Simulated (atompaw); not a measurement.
## u(r) = r·R(r): atom against pseudo-atom (Np)

Columns: radius, all-electron u(r) and pseudo u(r) of the 5f shell (level -4.27 eV) of neptunium in the configuration [Xe] 4f14 5d10 5f4 6s2 6p6 6d1 7s2 7p0; PBE, scalar-relativistic, PAW (atompaw) scheme, atompaw 4.2.0.5.

| r (bohr) | all-electron | pseudo |
| --- | --- | --- |
| 0.115 | -0.2160 | 0.0000 |
| 0.231 | -0.4448 | 0.0003 |
| 0.346 | -0.2529 | 0.0013 |
| 0.462 | 0.1094 | 0.0041 |
| 0.577 | 0.4405 | 0.0097 |
| 0.692 | 0.6780 | 0.0191 |
| 0.808 | 0.8202 | 0.0334 |
| 0.923 | 0.8855 | 0.0532 |
| 1.038 | 0.8987 | 0.0786 |
| 1.154 | 0.8787 | 0.1097 |
| 1.269 | 0.8392 | 0.1451 |
| 1.385 | 0.7888 | 0.1837 |
| 1.500 | 0.7338 | 0.2232 |
| 1.615 | 0.6777 | 0.2614 |
| 1.731 | 0.6221 | 0.2962 |
| 1.846 | 0.5694 | 0.3247 |
| 1.962 | 0.5195 | 0.3456 |
| 2.077 | 0.4736 | 0.3572 |
| 2.192 | 0.4314 | 0.3594 |
| 2.308 | 0.3925 | 0.3524 |
| 2.423 | 0.3575 | 0.3379 |
| 2.538 | 0.3257 | 0.3178 |
| 2.654 | 0.2967 | 0.2944 |
| 2.769 | 0.2707 | 0.2703 |
| 2.885 | 0.2471 | 0.2470 |
| 3.000 | 0.2258 | 0.2258 |

Q: How many radial nodes do the two functions have?

A: The all-electron 5f function has n − l − 1 = 1; the pseudo-wave has 0, since the states of the same l below it are removed with the core.

Q: Is the pseudo-wave norm-conserving?

A: No, it belongs to a PAW set: the norm inside the radius is not constrained, and the difference is carried by the augmentation charge.

The atompaw run behind this took 11 s on one thread (processor not recorded).
